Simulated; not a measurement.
Species: Tb2+. Configuration: [Xe] 4f9 (the NIST ground configuration). Calculated with a radial shooting solver on a logarithmic mesh with Libxc functionals: Dirac Kohn-Sham, PBEsol, spin-unpolarised, spherical densities, finite nucleus; open shells are shared between the two j in proportion to 2j + 1; Fermi nuclear charge, rms radius 5.06 fm.

Spin-orbit splittings of the eigenvalues, e(l+1/2) - e(l-1/2), with zeta = 2 splitting/(2l+1) and mean radii in bohr:

| shell | occ. | splitting (eV) | zeta (eV) | <r> j=l-1/2 | <r> j=l+1/2 |
|---|---|---|---|---|---|
| 2p | 6 | 746.1 | 497.4 | 0.07591 | 0.08285 |
| 3p | 6 | 154.0 | 102.7 | 0.2287 | 0.2419 |
| 3d | 10 | 33.61 | 13.45 | 0.2141 | 0.2182 |
| 4p | 6 | 34.34 | 22.89 | 0.5529 | 0.5832 |
| 4d | 10 | 6.201 | 2.480 | 0.6179 | 0.6287 |
| 4f | 9 | 0.7888 | 0.2254 | 0.8839 | 0.9013 |
| 5p | 6 | 4.435 | 2.957 | 1.492 | 1.591 |
| 5d | 0 | 0.3243 | 0.1297 | 2.440 | 2.493 |
| 6p | 0 | 0.5623 | 0.3748 | 4.099 | 4.302 |

Timing: the run behind this took 0.23 s of wall time on one thread (processor not recorded).
